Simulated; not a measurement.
Two members of one family (Series [GaH3X]-), computed with an electronic-structure code in the gas phase. The two geometries come from different levels. A dash marks a value that wasn't run or was left out as unsound. The structures are stationary points that may keep the symmetry of their start. Remarks come from the PBE and PBE0 runs and from stability tests at other levels; not every state was tested. A HOMO above zero means that the electron is unbound at that level and held by the basis, or that self-interaction error raises the level; the energy of removing that electron tells which.

First: [Ga(OMe)H3]- (singlet, charge -1, PBE0-D4/def2-TZVPD geometry).

```xyz
9

Ga    1.1768    0.2538   -0.7318
O    -0.3922   -0.7578   -0.4064
C    -1.1756   -0.3446    0.6441
H    -1.5253    0.7034    0.5460
H    -0.6625   -0.4038    1.6264
H    -2.0834   -0.9723    0.7259
H     1.8721   -0.4226   -2.0173
H     2.0915    0.1603    0.6079
H     0.6987    1.7835   -0.9949
```

```csv
level,HOMO (eV),vertical IE (eV)
PBE-D4/def2-SVPD,-0.46,–
PBE-D4/def2-TZVPD,-0.48,3.52
revPBE-D4/def2-TZVPD,-0.43,–
r2SCAN-D4/def2-TZVPD,-0.74,3.62
PBE0-D4/def2-TZVPD,-1.87,3.83
```

Second: [Ga(NMe2)H3]- (singlet, charge -1, PBE-D4/def2-SVPD geometry).

Cartesian coordinates in Å:
```
Ga -0.475 0.707 1.562
N 0.165 0.321 -0.266
C -0.831 -0.082 -1.216
C 1.338 -0.499 -0.367
H -0.457 -0.005 -2.274
H -1.733 0.559 -1.135
H -1.178 -1.154 -1.096
H 2.106 -0.178 0.368
H 1.149 -1.601 -0.183
H 1.804 -0.440 -1.389
H -1.694 1.762 1.396
H 0.800 1.302 2.368
H -0.995 -0.691 2.234
```

Question: Estimate how these quantities change from the first to the second (second minus first).

Answer: 
| level | Δ HOMO (eV) | Δ vertical IE (eV) |
| --- | --- | --- |
| PBE-D4/def2-SVPD | 0.67 | – |
| PBE-D4/def2-TZVPD | 0.64 | -0.81 |
| revPBE-D4/def2-TZVPD | 0.64 | – |
| r2SCAN-D4/def2-TZVPD | 0.74 | -0.98 |
| PBE0-D4/def2-TZVPD | 0.86 | -1.05 |

Remarks: HOMO above zero at PBE or PBE0.

Timing: 24 timed runs behind this (inputs of 9 to 13 atoms) took 1 to 26 s of wall time each (median 8.3 s), on 2 to 4 threads of Arm Neoverse V2. Among them: PBE-D4/def2-SVPD single point (2 runs, 9 to 13 atoms), 1 to 3.1 s each on 2 to 4 threads; PBE-D4/def2-TZVPD single point (6 runs, 9 to 13 atoms), 1.4 to 16 s each on 2 to 4 threads; r2SCAN-D4/def2-TZVPD single point (6 runs, 9 to 13 atoms), 3.1 to 25 s each on 2 to 4 threads; PBE0-D4/def2-TZVPD relaxation (9 atoms), 26 s on 4 threads. Each time covers all that its run computed. The hosts were shared, so the times are rough. The program was a development build.
